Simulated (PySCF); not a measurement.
**NMR parameters of (CdSe)3 ring**

(CdSe)3 ring, Cd3Se3.

Geometry:
```csv
atom,x (Å),y (Å),z (Å)
Cd1,1.646,0.235,-0.882
Se2,0.151,1.642,-2.265
Cd3,-1.533,0.844,-0.629
Se4,-2.447,-0.348,1.343
Cd5,-0.082,-1.117,1.472
Se6,2.329,-1.352,0.892
```

GIAO calculations in PySCF 2.14.0 with density-fitted response routines on the PBE0-D3(BJ)/def2-SVP structure: isolated species, scalar relativity only through the core potential, equivalent atoms averaged; basis pcSseg-1 (def2-TZVP on Cd).

Task: Give the isotropic shieldings (ppm) with KT2, PBE0.

Result: 
| atoms | environment | KT2 | PBE0 |
| --- | --- | --- | --- |
| Se2/Se4/Se6 | selenium bonded to 2 Cd | 1862 | 2068 |
| HOMO–LUMO gap (eV) | – | 2.35 | 4.12 |

Task: And the chemical shifts, against references computed in the same way?

Result: 
```json
{"atoms": "Se2/Se4/Se6", "nucleus, reference": "77Se, Me2Se", "KT2": "-141", "PBE0": "-298"}
```

Task: Which part of the shielding of Se2/Se4/Se6 depends on the functional?

Result: Diamagnetic: KT2 3004, PBE0 3001 ppm; paramagnetic: KT2 -1142, PBE0 -933 ppm. The diamagnetic part, set mainly by inner electrons, hardly moves; the paramagnetic part goes with low-lying magnetically allowed excitations and carries the spread.

Cd is described by an effective core potential, so it has no shielding of its own here; spin–orbit effects on the atoms bonded to it, which can be large, are absent, and the values of these neighbours are rough. Relativistic effects, spin–orbit coupling among them, are left out; they matter for Se and for the light atoms bonded to it.

Wall times with 6 atoms in the input: PBE0/pcSseg-1 Cd:def2-TZVP NMR shielding, 4.1 min; KT2/pcSseg-1 Cd:def2-TZVP NMR shielding, 4.2 min. They ran on one thread of Intel Xeon at 2.5 GHz. This isn't a like-for-like benchmark. The hosts were shared with other jobs, which can slow a run.
